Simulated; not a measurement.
These are the eigenvalues of the occupied orbitals of an atom or ion with whole-number occupations (hartree). All-electron calculation, Dirac Kohn-Sham, exchange-only PBE, spin-unpolarised, spherical densities, finite nucleus; Fermi nuclear charge, rms radius of each element as measured or else 0.836 A^(1/3) + 0.57 fm. Program: a radial shooting solver on a logarithmic mesh with Libxc functionals.

orbital  eigenvalue
1s1/2     -4527.106
2s1/2     -891.1087
2p1/2     -862.7180
2p3/2     -705.9810
3s1/2     -261.0124
3p1/2     -247.9045
3p3/2     -211.3838
3d3/2     -190.4912
3d5/2     -183.1468
4s1/2     -99.43350
4p1/2     -93.43262
4p3/2     -83.24747
4d3/2     -73.67106
4d5/2     -71.74064
4f5/2     -59.35046
4f7/2     -58.80379

Which element is it, and in what charge state? The configuration may be excited. Open shells, if any, fill j = l - 1/2 first.

Answer. Z = 94, plutonium, charge +37: Pu37+ in [Kr] 4d10 4f11. The list shows which subshells hold electrons but not how many an open one holds; the 1s level, -4527.1 hartree, gives Z - s = 95.2 by -(Z - s)^2/2, which with screening and relativity narrows Z to a few neighbours, and the depths of the outer levels then fix element, charge and occupations together.

Timing: the calculation behind this took 0.15 s on one thread (processor not recorded).
